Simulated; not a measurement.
Values are calculated unless marked as measured or tabulated.
Species: Og. Configuration: [Rn] 5f14 6d10 7s2 7p4 7d2 (a chosen configuration; the ground configuration is not known).

Code: a radial shooting solver on a logarithmic mesh with Libxc functionals. Model: Dirac Kohn-Sham, BLYP, spin-unpolarised, spherical densities, finite nucleus; open shells fill j = l - 1/2 first; Fermi nuclear charge, rms radius 6.14 fm (estimated from 0.836 A^(1/3) + 0.57 fm).

Energy parts (eV):
total: -1492377.58
kinetic: 2280975.73
electron-nucleus: -4270819.90
Hartree: 518890.79
exchange-correlation: -21424.22

Orbitals (lengths in bohr, moments of r in powers of bohr):
[
 {"orbital": "1s1/2", "occ.": "2", "eigenvalue (eV)": "-221574.0", "<r^4>": "4.395e-08", "<r>": "0.008826", "<r^2>": "0.0001158"},
 {"orbital": "2s1/2", "occ.": "2", "eigenvalue (eV)": "-46281.95", "<r^4>": "5.036e-06", "<r>": "0.03612", "<r^2>": "0.001625"},
 {"orbital": "2p1/2", "occ.": "2", "eigenvalue (eV)": "-45401.24", "<r^4>": "2.486e-06", "<r>": "0.02737", "<r^2>": "0.001007"},
 {"orbital": "2p3/2", "occ.": "4", "eigenvalue (eV)": "-30623.64", "<r^4>": "9.221e-06", "<r>": "0.04195", "<r^2>": "0.002154"},
 {"orbital": "3s1/2", "occ.": "2", "eigenvalue (eV)": "-12572.38", "<r^4>": "0.0001849", "<r>": "0.09677", "<r^2>": "0.01091"},
 {"orbital": "3p1/2", "occ.": "2", "eigenvalue (eV)": "-12079.93", "<r^4>": "0.0001448", "<r>": "0.08866", "<r^2>": "0.009368"},
 {"orbital": "3p3/2", "occ.": "4", "eigenvalue (eV)": "-8473.106", "<r^4>": "0.0003706", "<r>": "0.1147", "<r^2>": "0.01536"},
 {"orbital": "3d3/2", "occ.": "4", "eigenvalue (eV)": "-7640.471", "<r^4>": "0.0002200", "<r>": "0.09740", "<r^2>": "0.01116"},
 {"orbital": "3d5/2", "occ.": "6", "eigenvalue (eV)": "-7070.679", "<r^4>": "0.0002753", "<r>": "0.1042", "<r^2>": "0.01265"},
 {"orbital": "4s1/2", "occ.": "2", "eigenvalue (eV)": "-3704.359", "<r^4>": "0.003454", "<r>": "0.2079", "<r^2>": "0.04907"},
 {"orbital": "4p1/2", "occ.": "2", "eigenvalue (eV)": "-3448.744", "<r^4>": "0.003245", "<r>": "0.2024", "<r^2>": "0.04699"},
 {"orbital": "4p3/2", "occ.": "4", "eigenvalue (eV)": "-2402.664", "<r^4>": "0.007204", "<r>": "0.2492", "<r^2>": "0.07066"},
 {"orbital": "4d3/2", "occ.": "4", "eigenvalue (eV)": "-1992.444", "<r^4>": "0.006681", "<r>": "0.2400", "<r^2>": "0.06640"},
 {"orbital": "4d5/2", "occ.": "6", "eigenvalue (eV)": "-1834.611", "<r^4>": "0.008000", "<r>": "0.2518", "<r^2>": "0.07289"},
 {"orbital": "4f5/2", "occ.": "6", "eigenvalue (eV)": "-1298.738", "<r^4>": "0.006263", "<r>": "0.2306", "<r^2>": "0.06123"},
 {"orbital": "4f7/2", "occ.": "8", "eigenvalue (eV)": "-1251.503", "<r^4>": "0.006806", "<r>": "0.2361", "<r^2>": "0.06404"},
 {"orbital": "5s1/2", "occ.": "2", "eigenvalue (eV)": "-1027.527", "<r^4>": "0.04803", "<r>": "0.4077", "<r^2>": "0.1862"},
 {"orbital": "5p1/2", "occ.": "2", "eigenvalue (eV)": "-907.7120", "<r^4>": "0.05085", "<r>": "0.4111", "<r^2>": "0.1903"},
 {"orbital": "5p3/2", "occ.": "4", "eigenvalue (eV)": "-596.1426", "<r^4>": "0.1100", "<r>": "0.4998", "<r^2>": "0.2804"},
 {"orbital": "5d3/2", "occ.": "4", "eigenvalue (eV)": "-418.4243", "<r^4>": "0.1379", "<r>": "0.5220", "<r^2>": "0.3086"},
 {"orbital": "5d5/2", "occ.": "6", "eigenvalue (eV)": "-376.2810", "<r^4>": "0.1656", "<r>": "0.5468", "<r^2>": "0.3382"},
 {"orbital": "5f5/2", "occ.": "6", "eigenvalue (eV)": "-162.9537", "<r^4>": "0.2851", "<r>": "0.6061", "<r^2>": "0.4236"},
 {"orbital": "5f7/2", "occ.": "8", "eigenvalue (eV)": "-153.1576", "<r^4>": "0.3128", "<r>": "0.6202", "<r^2>": "0.4435"},
 {"orbital": "6s1/2", "occ.": "2", "eigenvalue (eV)": "-224.1353", "<r^4>": "0.7216", "<r>": "0.8060", "<r^2>": "0.7229"},
 {"orbital": "6p1/2", "occ.": "2", "eigenvalue (eV)": "-176.9676", "<r^4>": "0.8911", "<r>": "0.8450", "<r^2>": "0.7970"},
 {"orbital": "6p3/2", "occ.": "4", "eigenvalue (eV)": "-102.4872", "<r^4>": "2.185", "<r>": "1.055", "<r^2>": "1.242"},
 {"orbital": "6d3/2", "occ.": "4", "eigenvalue (eV)": "-45.0234", "<r^4>": "4.864", "<r>": "1.259", "<r^2>": "1.791"},
 {"orbital": "6d5/2", "occ.": "6", "eigenvalue (eV)": "-38.0304", "<r^4>": "6.286", "<r>": "1.338", "<r^2>": "2.027"},
 {"orbital": "7s1/2", "occ.": "2", "eigenvalue (eV)": "-32.5013", "<r^4>": "18.26", "<r>": "1.787", "<r^2>": "3.561"},
 {"orbital": "7p1/2", "occ.": "2", "eigenvalue (eV)": "-19.8237", "<r^4>": "32.52", "<r>": "2.036", "<r^2>": "4.656"},
 {"orbital": "7p3/2", "occ.": "2", "eigenvalue (eV)": "-9.6390", "<r^4>": "114.1", "<r>": "2.755", "<r^2>": "8.580"},
 {"orbital": "7d3/2", "occ.": "2", "eigenvalue (eV)": "-1.0133", "<r^4>": "2726", "<r>": "5.535", "<r^2>": "36.93"},
 {"orbital": "7d5/2", "occ.": "0", "eigenvalue (eV)": "-0.7995", "<r^4>": "4199", "<r>": "6.154", "<r^2>": "45.73"}
]

The highest occupied level is 7d3/2 at -1.013 eV. The density falls to 0.001 e/bohr^3 at r = 5.42 bohr. The electron density at the nucleus is 6.104e+07 e/bohr^3. Summed over all electrons, <r^2> = 148.3 bohr^2, which gives a Langevin (diamagnetic) susceptibility term of -117 x 10^-6 cm^3/mol.

The run behind this took 0.3 s of wall time on one thread (processor not recorded).
